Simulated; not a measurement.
Cost and result up the ladder for Cu(tn)(CN)2 (C5H10CuN4) (20 atoms). Total charge 0; doublet. Geometry: PBE-D4/def2-SVP.

```xyz
20

Cu   -0.038    1.342   -0.856
N     1.240    0.605    0.661
C     1.330   -0.854    0.850
C    -0.027   -1.488    1.159
C    -1.067   -1.405    0.040
N    -1.531   -0.027   -0.201
H     2.146    1.022    0.400
H     0.968    1.082    1.533
H     1.739   -1.287   -0.087
H     2.049   -1.113    1.661
H     0.143   -2.560    1.393
H    -0.445   -1.046    2.093
H    -1.919   -2.079    0.283
H    -0.631   -1.775   -0.912
H    -2.052    0.334    0.612
H    -2.168    0.011   -1.012
C    -0.910    1.301   -2.587
N    -1.615    1.114   -3.514
C     1.006    2.973   -0.833
N     1.781    3.851   -0.682
```

The program on 2 threads of AMD EPYC 7R13 on a shared host and a share (18 GiB) of an NVIDIA H100 80GB HBM3. Times are rough, and most runs start from the orbitals of an earlier one. PBE0-D4/def2-TZVP serves as the yardstick here, not as an exact answer. Differences are given only for rows in sets of like size (and for xTB, whose basis is part of the method), since another set adds its own error. Binding counts from free atoms at the same level (Cu doublet, N quartet, C triplet, H doublet; other spins of the atoms weren't run), without zero-point energy or a counterpoise term.

Correlated methods freeze 18 core orbitals. The rows differ in basis, and correlated rows in double-zeta sets carry the largest basis error. No other spin state of charge 0 was run.

Correlated methods converge slowly with the basis, most of all in double-zeta sets.

```tsv
level	functions	wall time
PBE0-D4/def2-SVP	207	3.4 s
revPBE-D4/def2-TZVP	384	3.9 s
PBE-D4/def2-SVP	207	4 s
LDA (SPW92)/def2-TZVP	384	5.5 s
BHLYP-D4/def2-TZVP	384	6 s
MP2/def2-TZVP	384	6.5 s
PBE-D4/def2-TZVP (with forces)	384	7 s
r2SCAN-D4/def2-TZVP (with forces)	384	7.5 s
PBE0-D4/def2-TZVP	384	8.5 s
CCSD(T)/def2-SVP	207	11 s
```

Q: Estimate what each level gives for the binding energy per atom (eV).

A: 
```tsv
level	binding energy per atom (eV)	difference from PBE0-D4/def2-TZVP (eV)
PBE0-D4/def2-SVP	4.22	–
revPBE-D4/def2-TZVP	4.17	0.02
PBE-D4/def2-SVP	4.36	–
LDA (SPW92)/def2-TZVP	4.81	0.66
BHLYP-D4/def2-TZVP	3.97	-0.18
MP2/def2-TZVP	4.01	-0.14
PBE-D4/def2-TZVP (with forces)	4.28	0.13
r2SCAN-D4/def2-TZVP (with forces)	4.14	-0.01
PBE0-D4/def2-TZVP	4.15	0.00
CCSD(T)/def2-SVP	3.94	–
```
